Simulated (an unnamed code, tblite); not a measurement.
Cost and result up the ladder for cis-[V(NH3)2(ox)2]- (C4H6N2O8V⁻) (21 atoms). The state is a triplet with charge -1. Geometry: PBE-D4/def2-SVP.

Cartesian coordinates in Å:
```
V -0.117 -0.069 -0.050
N 0.481 0.785 1.877
H 0.901 -0.053 2.310
H -0.415 0.971 2.349
H 1.095 1.598 2.003
N 1.814 0.564 -0.871
H 1.956 -0.067 -1.673
H 2.692 0.630 -0.343
H 1.545 1.490 -1.238
O -1.896 0.166 0.684
C -2.621 1.202 0.281
O -3.779 1.427 0.600
C -1.797 2.160 -0.663
O -2.254 3.219 -1.072
O -0.603 1.670 -0.918
O 0.574 -1.689 0.903
C 0.730 -2.787 0.195
O 1.167 -3.858 0.596
C 0.288 -2.572 -1.304
O 0.294 -3.473 -2.128
O -0.056 -1.313 -1.539
```

The unnamed code on 2 threads of AMD EPYC 7R13 on a shared host and a share (18 GiB) of an NVIDIA H100 80GB HBM3; xTB runs through tblite. Times are rough, summed over both states, and most runs start from the orbitals of an earlier one. PBE-QIDH/def2-TZVP serves as the yardstick here, not as an exact answer. The other state is a doublet, and no other spin of it was run.

The xTB rows come from tblite. Correlated methods freeze 19 core orbitals; core or outer-core shells of V are correlated, in sets that lack core-valence functions. Single mean-field runs in def2-TZVP are fitted with def2-universal-jkfit.

Second-order perturbation terms are unreliable where d shells bring near-degenerate states, and here PBE-QIDH/def2-TZVP lies more than 0.4 eV from the median of the functionals without such a term.

Correlated methods converge slowly with the basis.

Raw xTB energies of ions are shifted by several eV, and xTB has no spin-polarisation term.

```json
{"level": "GFN2-xTB", "functions": "71", "vertical IE (eV)": "8.09", "difference from PBE-QIDH/def2-TZVP (eV)": "3.73"}
{"level": "GFN1-xTB", "functions": "77", "vertical IE (eV)": "9.36", "difference from PBE-QIDH/def2-TZVP (eV)": "5.01"}
{"level": "HF/def2-TZVP", "functions": "515", "wall time": "17 s", "vertical IE (eV)": "6.06", "difference from PBE-QIDH/def2-TZVP (eV)": "1.71"}
{"level": "PBE0-D4/def2-TZVP", "functions": "515", "wall time": "19 s", "vertical IE (eV)": "4.12", "difference from PBE-QIDH/def2-TZVP (eV)": "-0.24"}
{"level": "r2SCAN-D4/def2-TZVP", "functions": "515", "wall time": "19 s", "vertical IE (eV)": "3.43", "difference from PBE-QIDH/def2-TZVP (eV)": "-0.92"}
{"level": "PBE-D4/def2-TZVP (with forces)", "functions": "515", "wall time": "21 s", "vertical IE (eV)": "3.03", "difference from PBE-QIDH/def2-TZVP (eV)": "-1.33"}
{"level": "CAM-B3LYP-D4/def2-TZVP", "functions": "515", "wall time": "23 s", "vertical IE (eV)": "4.51", "difference from PBE-QIDH/def2-TZVP (eV)": "0.16"}
{"level": "PBE-QIDH/def2-TZVP (with forces)", "functions": "515", "wall time": "30 s", "vertical IE (eV)": "4.35", "difference from PBE-QIDH/def2-TZVP (eV)": "0.00"}
```
